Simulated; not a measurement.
Values are calculated unless marked as measured or tabulated.
Xe13+, configuration [Ar] 3d10 4s2 4p5 4d6 (not the ground configuration). Level of theory: non-relativistic Kohn-Sham, PBE, spin-polarised, spherical densities, point nucleus; open shells are filled with parallel spins first (spin-orbit coupling, left out, can overturn this in heavy ions); relativity is left out, which matters for an element this heavy (a radial shooting solver on a logarithmic mesh with Libxc functionals).

X-ray form factor f0, the Fourier transform of the density (f0(0) = 41):

| sin(theta)/lambda (1/angstrom) | f0 (electrons) |
|---|---|
| 0.05 | 40.813 |
| 0.1 | 40.262 |
| 0.15 | 39.375 |
| 0.2 | 38.197 |
| 0.25 | 36.783 |
| 0.3 | 35.195 |
| 0.4 | 31.756 |
| 0.5 | 28.336 |
| 0.6 | 25.252 |
| 0.8 | 20.538 |
| 1 | 17.425 |
| 1.25 | 14.582 |
| 1.5 | 12.124 |
| 2 | 8.235 |

Cost: the run behind this took 0.13 s on one thread (processor not recorded).
